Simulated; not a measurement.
Results of a calculation; reference values are marked as such.
The rhodium ion Rh4+, configuration [Kr] 4d5 (the NIST ground configuration). Code: a radial shooting solver on a logarithmic mesh with Libxc functionals. Model: non-relativistic Kohn-Sham, LDA (Slater exchange, Perdew-Wang correlation), spin-polarised, spherical densities, point nucleus; open shells are filled with parallel spins first (spin-orbit coupling, left out, can overturn this in heavy ions); relativity is left out, which matters for an element this heavy.

Unscreened Slater integrals over Kohn-Sham orbitals (cm^-1). They are taken over the spin-up orbitals.

| integral | value |
|---|---|
| F0(4d,4d) | 153260 |
| F2(4d,4d) | 77990 |
| F4(4d,4d) | 51547 |
| F0(4d,4p) | 167130 |
| F2(4d,4p) | 84402 |
| G1(4d,4p) | 106880 |
| G3(4d,4p) | 65837 |
| F0(4d,4s) | 171400 |
| G2(4d,4s) | 80347 |
| F0(4d,3d) | 205160 |
| F2(4d,3d) | 41261 |
| F4(4d,3d) | 18333 |
| G0(4d,3d) | 13302 |
| G2(4d,3d) | 15308 |
| G4(4d,3d) | 11619 |
| F0(4p,4p) | 185750 |
| F2(4p,4p) | 97830 |
| F0(4p,4s) | 191730 |
| G1(4p,4s) | 131060 |
| F0(4p,3d) | 240510 |
| F2(4p,3d) | 56702 |
| G1(4p,3d) | 18143 |
| G3(4p,3d) | 17641 |
| F0(4s,4s) | 198410 |
| F0(4s,3d) | 253600 |
| G2(4s,3d) | 20060 |
| F0(3d,3d) | 539460 |
| F2(3d,3d) | 267840 |
| F4(3d,3d) | 170640 |

Derived for the open shells (J is the average intra-shell exchange parameter used in DFT+U). 4d: Racah B = F2/49 - 5 F4/441 = 1007 cm^-1, C = 35 F4/441 = 4091 cm^-1, C/B = 4.06, F4/F2 = 0.661, J = (F2 + F4)/14 = 9253 cm^-1.

Time and hardware: the run behind this took 0.26 s on one thread (processor not recorded).
